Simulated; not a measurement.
**Nudged elastic band run: CH$_{6}$BBrOSSi**

Input file:

```yaml
crystal:
  periodic: [false, false, false]
  atoms:
    - { symbol: C, position_ang: [-0.402681, 1.482433, -0.338315] }
    - { symbol: B, position_ang: [0.572787, 0.430732, 0.311904] }
    - { symbol: O, position_ang: [1.803094, 0.740089, 0.785685] }
    - { symbol: Si, position_ang: [0.060897, -1.534834, 0.509196] }
    - { symbol: S, position_ang: [-0.191431, -2.498393, -1.414966] }
    - { symbol: Br, position_ang: [-1.843249, -1.611154, 1.757034] }
    - { symbol: H, position_ang: [-1.356424, 1.503298, 0.217881] }
    - { symbol: H, position_ang: [0.000324, 2.509911, -0.372032] }
    - { symbol: H, position_ang: [-0.663342, 1.188939, -1.370871] }
    - { symbol: H, position_ang: [2.036232, 1.675807, 0.684515] }
    - { symbol: H, position_ang: [1.05023, -2.40699, 1.196183] }
    - { symbol: H, position_ang: [-0.989337, -1.53504, -1.932313] }
basis:
  gaussian: { orbitals: def2-SVP }
hamiltonian:
  xc: b3lyp
neb:
  order_check: false
  images: 5
  f_tol: 0.05
  max_iterations: 35
  final_atoms:
    - { symbol: C, position_ang: [-0.50272168, 1.65177824, -0.08751407] }
    - { symbol: B, position_ang: [0.48485165, 0.47372938, 0.24243465] }
    - { symbol: O, position_ang: [1.82780361, 0.62327534, 0.35827681] }
    - { symbol: Si, position_ang: [-0.16617704, -1.45055713, 0.4351513] }
    - { symbol: S, position_ang: [-0.66797788, -2.27839452, -1.5202442] }
    - { symbol: Br, position_ang: [-2.09448595, -1.47779986, 1.61860744] }
    - { symbol: H, position_ang: [-1.26918997, 1.7426553, 0.70178786] }
    - { symbol: H, position_ang: [-0.01257505, 2.63335065, -0.21288284] }
    - { symbol: H, position_ang: [-1.05810232, 1.42246164, -1.01463666] }
    - { symbol: H, position_ang: [2.12935211, 1.53419901, 0.21908882] }
    - { symbol: H, position_ang: [0.78116536, -2.37839327, 1.11815834] }
    - { symbol: H, position_ang: [0.62515718, -2.5515068, -1.82432646] }
  initial_path:
    images:
      - { positions_ang: [[-0.402681, 1.482433, -0.338315], [0.572787, 0.430732, 0.311904], [1.803094, 0.740089, 0.785685], [0.060897, -1.534834, 0.509196], [-0.191431, -2.498393, -1.414966], [-1.843249, -1.611154, 1.757034], [-1.356424, 1.503298, 0.217881], [0.000324, 2.509911, -0.372032], [-0.663342, 1.188939, -1.370871], [2.036232, 1.675807, 0.684515], [1.05023, -2.40699, 1.196183], [-0.989337, -1.53504, -1.932313]] }
      - { positions_ang: [[-0.45356664, 1.44871601, -0.32441288], [0.52209499, 0.43000061, 0.33519809], [1.76055152, 0.80233235, 0.81072467], [0.05506133, -1.50241092, 0.53264013], [-0.25076965, -2.44184106, -1.39566392], [-1.86129278, -1.61260317, 1.78444665], [-1.41273154, 1.48125708, 0.2351534], [-0.04629626, 2.49591533, -0.35968963], [-0.70690376, 1.16406506, -1.34854209], [2.13445273, 1.39160378, 0.49859703], [1.05699149, -2.31866059, 1.22371885], [-0.72049142, -1.39357648, -1.95826931]] }
      - { positions_ang: [[-0.50445228, 1.41499901, -0.31051075], [0.47140297, 0.42926923, 0.35849218], [1.71800905, 0.86457571, 0.83576434], [0.04922565, -1.46998784, 0.55608427], [-0.3101083, -2.38528911, -1.37636183], [-1.87933657, -1.61405234, 1.81185929], [-1.46903907, 1.45921617, 0.2524258], [-0.09291652, 2.48191965, -0.34734725], [-0.75046552, 1.13919111, -1.32621319], [2.23267345, 1.10740057, 0.31267906], [1.06375297, -2.23033118, 1.2512547], [-0.45164583, -1.25211297, -1.98422562]] }
      - { positions_ang: [[-0.55533792, 1.38128202, -0.29660863], [0.42071096, 0.42853784, 0.38178627], [1.67546657, 0.92681906, 0.86080401], [0.04338998, -1.43756477, 0.5795284], [-0.36944695, -2.32873717, -1.35705975], [-1.89738035, -1.61550151, 1.83927194], [-1.52534661, 1.43717525, 0.2696982], [-0.13953679, 2.46792398, -0.33500488], [-0.79402727, 1.11431717, -1.30388428], [2.33089418, 0.82319735, 0.12676109], [1.07051446, -2.14200177, 1.27879055], [-0.18280025, -1.11064945, -2.01018193]] }
      - { positions_ang: [[-0.53779917, 1.47144742, -0.22691044], [0.44209119, 0.44360169, 0.33533573], [1.72624558, 0.82563782, 0.69329494], [-0.02646569, -1.44189555, 0.5314027], [-0.46895726, -2.31195629, -1.41145457], [-1.96308222, -1.56960096, 1.7657171], [-1.43996106, 1.53900194, 0.41372809], [-0.09721621, 2.5230662, -0.29429753], [-0.88205229, 1.21703199, -1.20746841], [2.26371349, 1.0601979, 0.157537], [0.97406476, -2.22079894, 1.22524648], [0.08651889, -1.59093523, -1.9482301]] }
      - { positions_ang: [[-0.52026043, 1.56161283, -0.15721225], [0.46347142, 0.45866554, 0.28888519], [1.77702459, 0.72445658, 0.52578588], [-0.09632137, -1.44622634, 0.483277], [-0.56846757, -2.29517541, -1.46584938], [-2.02878408, -1.52370041, 1.69216227], [-1.35457552, 1.64082862, 0.55775797], [-0.05489563, 2.57820843, -0.25359019], [-0.97007731, 1.31974682, -1.11105253], [2.1965328, 1.29719846, 0.18831291], [0.87761506, -2.2995961, 1.17170241], [0.35583804, -2.07122101, -1.88627828]] }
      - { positions_ang: [[-0.50272168, 1.65177824, -0.08751407], [0.48485165, 0.47372938, 0.24243465], [1.82780361, 0.62327534, 0.35827681], [-0.16617704, -1.45055713, 0.4351513], [-0.66797788, -2.27839452, -1.5202442], [-2.09448595, -1.47779986, 1.61860744], [-1.26918997, 1.7426553, 0.70178786], [-0.01257505, 2.63335065, -0.21288284], [-1.05810232, 1.42246164, -1.01463666], [2.12935211, 1.53419901, 0.21908882], [0.78116536, -2.37839327, 1.11815834], [0.62515718, -2.5515068, -1.82432646]] }
```

Run as:

```bash
$ dft run input.yaml --threads 2 --pin off --max-ram 3072MiB --backend cpu --events-out ev --progress --plain --runs-dir out
```

Output, in part (warnings, iteration lines, the closing report on the highest movable image, with atoms numbered from 0):

```
NEB end point (image 0): max|allowed force component| = 7.385e-3 eV/Å (the criterion of neb.relax_end_points is 1.000e-2)
NEB end point (image 6): max|allowed force component| = 1.197e-2 eV/Å (the criterion of neb.relax_end_points is 1.000e-2)
NEB iter   1: max|band force component| = 1.728e1 eV/Å  barrier→ = 3.9758 eV  barrier← = 3.8914 eV  Δτ_max = 0.1995 Å  (191 SCF iters)
NEB iter   2: max|band force component| = 4.916e0 eV/Å  barrier→ = 0.8433 eV  barrier← = 0.7589 eV  Δτ_max = 0.1993 Å  (167 SCF iters)
NEB iter   3: max|band force component| = 2.085e0 eV/Å  barrier→ = 0.7832 eV  barrier← = 0.6989 eV  Δτ_max = 0.1958 Å  (160 SCF iters)
NEB iter   4: max|band force component| = 1.968e0 eV/Å  barrier→ = 0.4677 eV  barrier← = 0.3833 eV  Δτ_max = 0.1892 Å  (152 SCF iters)
NEB iter   5: max|band force component| = 1.019e0 eV/Å  barrier→ = 0.1941 eV  barrier← = 0.1097 eV  Δτ_max = 0.1955 Å  (151 SCF iters)
NEB iter   6: max|band force component| = 5.564e-1 eV/Å  barrier→ = 0.1256 eV  barrier← = 0.0412 eV  Δτ_max = 0.1336 Å  (145 SCF iters)
NEB iter   7: max|band force component| = 3.423e-1 eV/Å  barrier→ = 0.1054 eV  barrier← = 0.0210 eV  CI = image 4  Δτ_max = 0.1989 Å  (147 SCF iters)
NEB iter   8: max|band force component| = 1.992e-1 eV/Å  barrier→ = 0.1020 eV  barrier← = 0.0176 eV  CI = image 4  Δτ_max = 0.0558 Å  (146 SCF iters)
NEB iter   9: max|band force component| = 1.749e-1 eV/Å  barrier→ = 0.1015 eV  barrier← = 0.0171 eV  CI = image 4  Δτ_max = 0.1054 Å  (142 SCF iters)
NEB iter  10: max|band force component| = 2.569e-1 eV/Å  barrier→ = 0.1010 eV  barrier← = 0.0166 eV  CI = image 4  Δτ_max = 0.0530 Å  (145 SCF iters)
NEB iter  11: max|band force component| = 4.580e-2 eV/Å  barrier→ = 0.1008 eV  barrier← = 0.0164 eV  CI = image 4  Δτ_max = 0.0000 Å  (273 SCF iters)
Total energy: -92605.63541240 eV, -3403.1943310514 hartree
Atom 0 at    -0.499308     1.521233    -0.211127 Å, force    -0.002723    -0.001604    -0.006589 eV/Å
Atom 1 at     0.513639     0.413208     0.255519 Å, force     0.007633    -0.001081     0.001389 eV/Å
Atom 2 at     1.831624     0.634960     0.476224 Å, force    -0.002252    -0.019804     0.007872 eV/Å
Atom 3 at    -0.086423    -1.520447     0.541646 Å, force     0.002830     0.006015     0.011051 eV/Å
Atom 4 at    -0.544127    -2.464317    -1.367645 Å, force    -0.000756    -0.003212    -0.011784 eV/Å
Atom 5 at    -1.996368    -1.534548     1.766332 Å, force     0.004797     0.001071    -0.004560 eV/Å
Atom 6 at    -1.314644     1.617882     0.527248 Å, force    -0.001652     0.000879     0.001259 eV/Å
Atom 7 at    -0.048692     2.517267    -0.365507 Å, force     0.002289     0.000556    -0.000379 eV/Å
Atom 8 at    -0.992423     1.212673    -1.150297 Å, force    -0.001168    -0.000974     0.001351 eV/Å
Atom 9 at     2.103615     1.553248     0.327292 Å, force    -0.000220     0.021110    -0.003498 eV/Å
Atom 10 at     0.857657    -2.370960     1.318011 Å, force    -0.002396    -0.002108    -0.002360 eV/Å
Atom 11 at     0.252551    -1.635400    -2.083796 Å, force    -0.006382    -0.000848     0.006248 eV/Å
Dipole moment:     0.455948     0.741928    -0.231962 e Å
```

The forces met the threshold. A vibrational analysis at the climbing image gives one clearly imaginary mode, 152i cm⁻¹: a first-order saddle point.

Final band (atoms are numbered from 1 in the order of the input):

```json
{"image": "0", "path coordinate (Å)": "0.00", "energy (kcal/mol)": "0.0", "dihedral B2–Si4–S5–H12 (°)": "-49"}
{"image": "1", "path coordinate (Å)": "0.49", "energy (kcal/mol)": "0.1", "dihedral B2–Si4–S5–H12 (°)": "-48"}
{"image": "2", "path coordinate (Å)": "0.99", "energy (kcal/mol)": "0.4", "dihedral B2–Si4–S5–H12 (°)": "-36"}
{"image": "3", "path coordinate (Å)": "1.48", "energy (kcal/mol)": "1.6", "dihedral B2–Si4–S5–H12 (°)": "-7"}
{"image": "4", "path coordinate (Å)": "1.97", "energy (kcal/mol)": "2.3", "dihedral B2–Si4–S5–H12 (°)": "24"}
{"image": "5", "path coordinate (Å)": "2.58", "energy (kcal/mol)": "2.1", "dihedral B2–Si4–S5–H12 (°)": "55"}
{"image": "6", "path coordinate (Å)": "3.19", "energy (kcal/mol)": "1.9", "dihedral B2–Si4–S5–H12 (°)": "80"}
```

The run took 5.1 min on 2 threads of Arm Neoverse V2, with other jobs on the host, peak memory 0.42 GiB.
